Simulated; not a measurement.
Results of a calculation; reference values are marked as such.
Fr2+, 85 electrons, occupied as [Hg] 6p5 (the NIST ground configuration).

Level of theory: scalar-relativistic Kohn-Sham, RPBE, spin-polarised, spherical densities, point nucleus; open shells are filled with parallel spins first (spin-orbit coupling, left out, can overturn this in heavy ions) (a radial shooting solver on a logarithmic mesh with Libxc functionals).

Energy parts (hartree):
| part | energy |
|---|---|
| total | -24258.2983 |
| kinetic | 27954.3639 |
| electron-nucleus | -60908.9775 |
| Hartree | 9124.3716 |
| exchange-correlation | -428.0562 |

Orbitals (lengths in bohr, moments of r in powers of bohr; r(max) is where P^2 peaks):
1s up: occ. 1; eigenvalue (hartree) -3727.844; <1/r> 111.6; r(max) 0.008940; <r^4> 2.615e-07; <r^2> 0.0003050
1s down: occ. 1; eigenvalue (hartree) -3727.843; <1/r> 111.6; r(max) 0.008940; <r^4> 2.615e-07; <r^2> 0.0003050
2s up: occ. 1; eigenvalue (hartree) -682.4489; <1/r> 26.26; r(max) 0.05249; <r^4> 0.00003680; <r^2> 0.004593
2s down: occ. 1; eigenvalue (hartree) -682.4485; <1/r> 26.26; r(max) 0.05249; <r^4> 0.00003680; <r^2> 0.004593
2p up: occ. 3; eigenvalue (hartree) -576.6431; <1/r> 22.50; r(max) 0.04426; <r^4> 0.00003194; <r^2> 0.004006
2p down: occ. 3; eigenvalue (hartree) -576.6424; <1/r> 22.50; r(max) 0.04426; <r^4> 0.00003194; <r^2> 0.004006
3s up: occ. 1; eigenvalue (hartree) -168.7915; <1/r> 9.710; r(max) 0.1482; <r^4> 0.001307; <r^2> 0.02945
3s down: occ. 1; eigenvalue (hartree) -168.7908; <1/r> 9.710; r(max) 0.1482; <r^4> 0.001307; <r^2> 0.02945
3p up: occ. 3; eigenvalue (hartree) -138.9870; <1/r> 8.639; r(max) 0.1497; <r^4> 0.001506; <r^2> 0.03102
3p down: occ. 3; eigenvalue (hartree) -138.9863; <1/r> 8.639; r(max) 0.1497; <r^4> 0.001506; <r^2> 0.03102
3d up: occ. 5; eigenvalue (hartree) -110.9809; <1/r> 8.064; r(max) 0.1221; <r^4> 0.001158; <r^2> 0.02575
3d down: occ. 5; eigenvalue (hartree) -110.9802; <1/r> 8.064; r(max) 0.1221; <r^4> 0.001158; <r^2> 0.02575
4s up: occ. 1; eigenvalue (hartree) -41.29347; <1/r> 4.211; r(max) 0.3315; <r^4> 0.02739; <r^2> 0.1382
4s down: occ. 1; eigenvalue (hartree) -41.29246; <1/r> 4.211; r(max) 0.3315; <r^4> 0.02739; <r^2> 0.1382
4p up: occ. 3; eigenvalue (hartree) -31.54339; <1/r> 3.747; r(max) 0.3519; <r^4> 0.03736; <r^2> 0.1597
4p down: occ. 3; eigenvalue (hartree) -31.54232; <1/r> 3.747; r(max) 0.3519; <r^4> 0.03735; <r^2> 0.1597
4d up: occ. 5; eigenvalue (hartree) -21.00637; <1/r> 3.380; r(max) 0.3561; <r^4> 0.04834; <r^2> 0.1764
4d down: occ. 5; eigenvalue (hartree) -21.00516; <1/r> 3.380; r(max) 0.3561; <r^4> 0.04833; <r^2> 0.1764
4f up: occ. 7; eigenvalue (hartree) -9.56865; <1/r> 3.019; r(max) 0.3143; <r^4> 0.06420; <r^2> 0.1863
4f down: occ. 7; eigenvalue (hartree) -9.56732; <1/r> 3.019; r(max) 0.3143; <r^4> 0.06418; <r^2> 0.1863
5s up: occ. 1; eigenvalue (hartree) -8.74455; <1/r> 1.841; r(max) 0.7038; <r^4> 0.5583; <r^2> 0.6283
5s down: occ. 1; eigenvalue (hartree) -8.74177; <1/r> 1.841; r(max) 0.7039; <r^4> 0.5582; <r^2> 0.6283
5p up: occ. 3; eigenvalue (hartree) -5.86894; <1/r> 1.588; r(max) 0.7827; <r^4> 0.9420; <r^2> 0.8066
5p down: occ. 3; eigenvalue (hartree) -5.86647; <1/r> 1.588; r(max) 0.7828; <r^4> 0.9401; <r^2> 0.8062
5d up: occ. 5; eigenvalue (hartree) -2.70974; <1/r> 1.273; r(max) 0.9067; <r^4> 2.321; <r^2> 1.218
5d down: occ. 5; eigenvalue (hartree) -2.70499; <1/r> 1.275; r(max) 0.9066; <r^4> 2.294; <r^2> 1.212
6s up: occ. 1; eigenvalue (hartree) -1.62125; <1/r> 0.7473; r(max) 1.574; <r^4> 16.40; <r^2> 3.369
6s down: occ. 1; eigenvalue (hartree) -1.59648; <1/r> 0.7506; r(max) 1.569; <r^4> 16.31; <r^2> 3.355
6p up: occ. 3; eigenvalue (hartree) -0.99668; <1/r> 0.5940; r(max) 1.904; <r^4> 39.67; <r^2> 5.163
6p down: occ. 2; eigenvalue (hartree) -0.96847; <1/r> 0.5933; r(max) 1.900; <r^4> 40.63; <r^2> 5.206

The highest occupied level is 6p down at -26.353 eV. Spin moment in Bohr magnetons: 1. For comparison, the ionisation energy in NIST's Atomic Spectra Database is 34 eV (semi-empirical). In exact Kohn-Sham theory the highest level is minus the ionisation energy, but local and semilocal functionals leave it too shallow, through self-interaction and a potential that decays too fast; potentials with the right tail come closer.

Run time: the calculation behind this took 0.45 s (wall time) on one thread (processor not recorded).
